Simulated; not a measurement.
Reaction (ligand exchange at the Si–O bond): `O[SiH]1OCO1` + NH₃ → `N[SiH]1OCO1` + H₂O

Isolated molecules relaxed with PBE0-D4/def2-TZVP; ΔE leaves out vibrations. CCSD(T)/CBS adds triple-zeta CCSD(T) − MP2 to the extrapolated MP2 energy (def2 sets, frozen cores). This one scheme is used for every species. Functionals use def2-TZVPP. B3LYP here is the variant with VWN-RPA as its local correlation; programs differ in this. One conformer a species, not always the lowest.

```tsv
level	ΔE (kJ/mol)	difference from CCSD(T)/CBS
PBE-D4	38.9	-0.6
r2SCAN-D4	43.2	3.7
B3LYP-D4	41.5	2.0
ωB97M-V	41.9	2.4
PBE	40.6	1.1
B3LYP	44.2	4.7
MP2/def2-TZVPP	41.9	2.4
CCSD/def2-TZVPP	42.8	3.3
MP2/def2-QZVPP	40.1	0.6
CCSD/CBS(def2)	39.7	0.2
CCSD(T)/CBS	39.5	0
```

Largest T1 diagnostic among the species: 0.012.

In def2-TZVPP, CCSD(T) changes the Hartree–Fock value by −4.6 kJ/mol (the triples alone add −0.2 kJ/mol) and MP2 changes it by −5.2 kJ/mol.

CCSD(T)/CBS has its own doubt, a few kJ/mol and more with outer-core shells, so smaller differences from it don't rank the levels.

Wall-clock times of runs on species here (3 to 10 atoms): PBE0-D4/def2-TZVPP single point (4 runs), 0.2 to 7 s each; CCSD(T)/def2-TZVPP single point (4 runs), 0.3 s to 3.3 min each. They ran on 2 to 4 threads of various AMD EPYC and Intel Xeon processors (where recorded). Some hosts were shared, so the times are rough. The program was a development build.
